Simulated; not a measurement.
Ionisation ladder of ytterbium, from Yb XLV to Yb LXVI. Each ion is in the ground configuration listed by NIST, and IE = E(next ion) - E(this ion). All-electron calculation, scalar-relativistic Kohn-Sham, LDA (Slater exchange, VWN5 correlation), spin-polarised, spherical densities, finite nucleus; open shells are filled with parallel spins first (spin-orbit coupling, left out, can overturn this in heavy ions); Fermi nuclear charge, rms radius 5.3108 fm. Program: a radial shooting solver on a logarithmic mesh with Libxc functionals.

species	configuration	E (hartree)	IE, Delta-SCF (eV)	-e(HOMO) (eV)	HOMO	<r> HOMO (bohr)	IE, NIST (eV)	kind	error (eV)
Yb XLV	[Ar] 3d8	-12630.4028	3698.8	3641.2	3d down	0.187	3677	theory	+21.8
Yb XLVI	[Ar] 3d7	-12494.4744	3818.0	3760.0	3d down	0.185	3805	theory	+13.0
Yb XLVII	[Ar] 3d6	-12354.1641	3938.0	3879.7	3d down	0.184	3929	theory	+9.0
Yb XLVIII	[Ar] 3d5	-12209.4435	4092.4	4031.9	3d up	0.182	4051	theory	+41.4
Yb XLIX	[Ar] 3d4	-12059.0502	4217.6	4156.6	3d up	0.180	4238	theory	-20.4
Yb L	[Ar] 3d3	-11904.0547	4343.9	4282.4	3d up	0.179	4364	theory	-20.1
Yb LI	[Ar] 3d2	-11744.4186	4471.1	4409.1	3d up	0.178	4502	theory	-30.9
Yb LII	[Ar] 3d1	-11580.1088	4599.0	4536.7	3d up	0.176	4630	theory	-31.0
Yb LIII	[Ar]	-11411.0988	5071.7	5017.8	3p	0.198	4988	theory	+83.7
Yb LIV	[Ne] 3s2 3p5	-11224.7163	5184.5	5130.8	3p down	0.197	5101	theory	+83.5
Yb LV	[Ne] 3s2 3p4	-11034.1900	5295.8	5242.9	3p down	0.196	5224	theory	+71.8
Yb LVI	[Ne] 3s2 3p3	-10839.5735	5439.9	5384.2	3p up	0.195	5339	theory	+100.9
Yb LVII	[Ne] 3s2 3p2	-10639.6606	5555.4	5500.0	3p up	0.194	5731	theory	-175.6
Yb LVIII	[Ne] 3s2 3p1	-10435.5027	5669.4	5614.8	3p up	0.193	5860	theory	-190.6
Yb LIX	[Ne] 3s2	-10227.1577	6127.2	6078.5	3s	0.197	6111	theory	+16.2
Yb LX	[Ne] 3s1	-10001.9866	6250.1	6201.3	3s up	0.196	6236	theory	+14.1
Yb LXI	[Ne]	-9772.2993	14111.6	13962.7	2p	0.0727	13784	theory	+327.6
Yb LXII	[He] 2s2 2p5	-9253.7085	14419.7	14271.9	2p down	0.0722	14093	theory	+326.7
Yb LXIII	[He] 2s2 2p4	-8723.7937	14722.2	14577.8	2p down	0.0718	14435	theory	+287.2
Yb LXIV	[He] 2s2 2p3	-8182.7625	15131.8	14977.0	2p up	0.0712	14752	theory	+379.8
Yb LXV	[He] 2s2 2p2	-7626.6777	15449.5	15295.8	2p up	0.0708	16191	theory	-741.5
Yb LXVI	[He] 2s2 2p1	-7058.9179	15761.2	15611.1	2p up	0.0704	16570	theory	-808.8

Reference values: NIST Atomic Spectra Database (exp. = measured, semi-emp. = semi-empirical, theory = theoretical value adopted there). The ionisation energy per charge of the ion left behind rises most, in proportion, at Yb LXI ([Ne]), from 104.17 to 231.34 eV. Open shells are spherical and high-spin; term and fine-structure splittings are not resolved. Spin-orbit splitting is averaged out at the scalar-relativistic level.

Time and hardware: 23 timed runs behind this took 0.06 to 0.2 s of wall time each (median 0.15 s), on one thread (processor not recorded).
